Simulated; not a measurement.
All-electron atom: Sg14+ in [Rn] 5f6 (the NIST ground configuration). Method: Dirac Kohn-Sham, PBE, spin-unpolarised, spherical densities, point nucleus; open shells are shared between the two j in proportion to 2j + 1; computed with a radial shooting solver on a logarithmic mesh with Libxc functionals.

Unscreened Slater integrals over Kohn-Sham orbitals (cm^-1). Large and small components are both included.

F0(6p3/2,6p3/2): 169750
F2(6p3/2,6p3/2): 93613
F0(6p3/2,5f7/2): 196390
F2(6p3/2,5f7/2): 81964
G2(6p3/2,5f7/2): 34895
G4(6p3/2,5f7/2): 29487
F0(6p3/2,5f5/2): 197110
F2(6p3/2,5f5/2): 81119
G2(6p3/2,5f5/2): 33351
G4(6p3/2,5f5/2): 28414
F0(6p3/2,6p1/2): 179590
G2(6p3/2,6p1/2): 88121
F0(5f7/2,5f7/2): 263740
F2(5f7/2,5f7/2): 136500
F4(5f7/2,5f7/2): 91979
F6(5f7/2,5f7/2): 68766
F0(5f7/2,5f5/2): 265850
F2(5f7/2,5f5/2): 137470
F4(5f7/2,5f5/2): 92606
G2(5f7/2,5f5/2): 137090
G4(5f7/2,5f5/2): 92392
G6(5f7/2,5f5/2): 69075
F0(5f7/2,6p1/2): 216110
G4(5f7/2,6p1/2): 45124
F0(5f5/2,5f5/2): 268030
F2(5f5/2,5f5/2): 138540
F4(5f5/2,5f5/2): 93337
F0(5f5/2,6p1/2): 217080
G2(5f5/2,6p1/2): 55264
F0(6p1/2,6p1/2): 192820

Run time: the run behind this took 0.28 s on one thread (processor not recorded).
